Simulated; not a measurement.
Reactions of C2H9AlSn, SMILES `[CH3][SnH2][CH2][AlH2]`.

Isolated molecules relaxed with PBE0-D4/def2-TZVP; ΔE leaves out vibrations. CCSD(T)/CBS is the MP2 limit (def2-TZVPP, def2-QZVPP) plus CCSD(T) − MP2 in def2-TZVPP, frozen cores. This one scheme is used for every species. Elements past krypton have def2 core potentials. For Ga, Sn outer-core shells are correlated without core-valence functions, which leaves a few kJ/mol of doubt a bond. Scalar relativity is left out up to krypton. Each species was taken in one conformer, which may not be the lowest. Close contacts that the SMILES don't draw, and that count in the energies: H···Al 1.95 Å in `BN([SiH3])[CH2][AlH2]`.

```
                                                                                   reaction  MP2/CBS(def2) (eV)
                `[CH3][SnH2][CH2][AlH2]` + `[SiH3]S` → `[CH3][SnH2][SiH2]S` + `[CH3][AlH2]`               -0.24
              `[CH3][SnH2][CH2][AlH2]` + `CC(C)C` → `[CH3][SnH2][CH3]` + `CC(C)[CH2][AlH2]`                0.34
`[CH3][SnH2][CH2][AlH2]` + `[OH][GaH][GaH2]` → `[CH3][SnH2][GaH2]` + `[OH][GaH][CH2][AlH2]`               -0.32
                       `[CH3][SnH2][CH2][AlH2]` + CH₃SH → `C[S][SnH2][CH3]` + `[CH3][AlH2]`               -0.63
                    `[CH3][SnH2][CH2][AlH2]` + `OC=S` → `[AlH2][O]C=S` + `[CH3][SnH2][CH3]`               -1.28
        `[CH3][SnH2][CH2][AlH2]` + `COB[SiH3]` → `CO[B]([AlH2])[SiH3]` + `[CH3][SnH2][CH3]`                0.69
            `[CH3][SnH2][CH2][AlH2]` + `BN[SiH3]` → `BN([SiH3])[CH2][AlH2]` + `[CH3][SnH3]`                0.80
            `[CH3][SnH2][CH2][AlH2]` + `CC(=N)O` → `C/C(O)=[N]\[AlH2]` + `[CH3][SnH2][CH3]`               -0.79
             `[CH3][SnH2][CH2][AlH2]` + `N=C(N)O` → `N=C(O)[NH][AlH2]` + `[CH3][SnH2][CH3]`               -0.97
     `[CH3][SnH2][CH2][AlH2]` + `BC1C[SiH2]1` → `[AlH2][CH]1C[SiH2]1` + `B[CH2][SnH2][CH3]`                0.16
```

Task: Give the CCSD(T)/CBS values in the same order. (Estimate.)

Result: the program gave: -0.26, 0.32, -0.28, -0.61, -1.27, 0.59, 0.72, -0.76, -0.98, 0.15 eV.

Largest T1 diagnostic: 0.018, for `[AlH2][O]C=S`.

Wall times of runs on species here (5 to 16 atoms): PBE0-D4/def2-TZVPP single point (26 runs), 0.35 to 12 s each; MP2/def2-QZVPP single point (23 runs), 4.7 to 68 s each; PBE0-D4/def2-TZVP relaxation (26 runs), 2.7 s to 3.3 min each; CCSD(T)/def2-QZVPP single point (3 runs), 14 s to 6.2 min each; PBE0-D4/def2-TZVP vibrational analysis (18 runs), 7.5 s to 8.3 min each; CCSD(T)/def2-TZVPP single point (26 runs), 1.4 s to 27 min each. They ran on 2 to 4 threads of various AMD EPYC, Arm Neoverse and Intel Xeon processors (where recorded). Some hosts were shared, and the program was a development build.
